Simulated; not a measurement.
Isolated molecules relaxed with PBE0-D4/def2-TZVP; ΔE leaves out vibrations. CCSD(T)/CBS is the MP2 limit (def2-TZVPP, def2-QZVPP) plus CCSD(T) − MP2 in def2-TZVPP, frozen cores. This one scheme is used for every species. Functionals use def2-TZVPP. B3LYP here is the variant with VWN-RPA as its local correlation; programs differ in this. Each species was taken in one conformer, which may not be the lowest.

Consider the formal exchange of groups at the Si–C bond: `FBC[SiH3]` + `C=C[SiH](F)F` → `F[SiH](F)/C=C\[SiH3]` + `CBF`.

`FBC[SiH3]`:

```xyz
10

F    -0.391    0.909   -2.248
B    -0.208    1.195   -0.963
C    -0.736    0.231    0.120
Si    0.609   -0.985    0.643
H     0.409    2.196   -0.722
H    -1.013    0.769    1.033
H    -1.584   -0.366   -0.228
H     1.794   -0.255    1.164
H     1.033   -1.818   -0.512
H     0.089   -1.875    1.714
```

`C=C[SiH](F)F`:

```xyz
9

C    -0.274   -1.497   -0.224
C     0.216   -0.503    0.513
Si    0.157    1.248   -0.041
F    -0.654    1.323   -1.406
F    -0.619    2.136    1.026
H    -0.745   -1.315   -1.186
H    -0.231   -2.532    0.102
H     0.678   -0.740    1.470
H     1.473    1.881   -0.254
```

`F[SiH](F)/C=C\[SiH3]`:

Z-matrix (Å, degrees):
```
Si
F 1 1.589
C 1 1.850 2 111.1
F 1 1.590 2 106.9 3 116.2
H 1 1.475 2 107.8 3 -128.1
C 3 1.338 1 126.3 2 -64.1
H 3 1.092 1 115.4 2 116.4
Si 6 1.868 3 125.8 1 0.8
H 6 1.091 3 117.7 1 -179.6
H 8 1.486 6 109.2 3 -5.1
H 8 1.486 6 109.7 3 -125.3
H 8 1.486 6 110.1 3 115.3
```

`CBF`:

```xyz
7

C     0.216   -0.492   -0.430
B    -0.266    0.624    0.537
F    -1.308    0.423    1.333
H    -0.376   -1.407   -0.382
H     1.264   -0.734   -0.219
H     0.211   -0.116   -1.459
H     0.259    1.701    0.620
```

```
             level  ΔE (kJ/mol)  difference from CCSD(T)/CBS
            PBE-D4         14.5                         -4.0
         r2SCAN-D4         17.6                         -0.9
           PBE0-D4         16.7                         -1.8
          B3LYP-D4         13.9                         -4.6
           ωB97X-V         17.8                         -0.7
           ωB97M-V         18.3                         -0.2
            B2PLYP         18.6                          0.1
               PBE         17.3                         -1.2
            r2SCAN         18.4                         -0.1
              PBE0         19.2                          0.7
             B3LYP         18.3                         -0.2
     HF/def2-TZVPP         22.2                          3.7
    MP2/def2-TZVPP         19.7                          1.2
SCS-MP2/def2-TZVPP         19.2                          0.7
   CCSD/def2-TZVPP         19.9                          1.4
CCSD(T)/def2-TZVPP         19.0                          0.5
     HF/def2-QZVPP         22.3                          3.8
    MP2/def2-QZVPP         19.4                          0.9
SCS-MP2/def2-QZVPP         18.9                          0.4
      HF/CBS(def2)         22.4                          3.9
     MP2/CBS(def2)         19.1                          0.6
    CCSD/CBS(def2)         19.3                          0.8
       CCSD(T)/CBS         18.5                            0
```

Largest T1 diagnostic among the species: 0.012.

The D4 term adds −4.4 kJ/mol with B3LYP and −2.5 kJ/mol with PBE0; it sums over pairs of atoms, weighted by their polarisabilities, and B3LYP, whose exchange is more repulsive, gets the larger term.

CCSD(T)/CBS has its own doubt, a few kJ/mol and more with outer-core shells, so smaller differences from it don't rank the levels.

Wall-clock times of runs on species here (7 to 12 atoms): PBE0-D4/def2-TZVPP single point (4 runs), 1.6 to 4.4 s each on 2 threads, plus one NVIDIA H100 GPU for one of the runs; B3LYP-D4/def2-TZVPP single point (4 runs), 2.1 to 7 s each on 2 threads, plus one NVIDIA H100 GPU for one of the runs; wB97X-V/def2-TZVPP single point (4 runs), 2.7 to 13 s each on 2 threads, plus one NVIDIA H100 GPU for one of the runs; CCSD(T)/def2-QZVPP single point, 14 s on one NVIDIA H100 GPU, with 2 threads; PBE0-D4/def2-TZVP relaxation (4 runs), 18 to 66 s each on 2 threads, plus one NVIDIA H100 GPU for one of the runs; PBE0-D4/def2-TZVP vibrational analysis (3 runs), 48 s to 3.5 min each on 2 threads. They ran on AMD EPYC 7R13 or Arm Neoverse V1 (where recorded). Some hosts and some GPUs were shared with other jobs. The program was a development build.
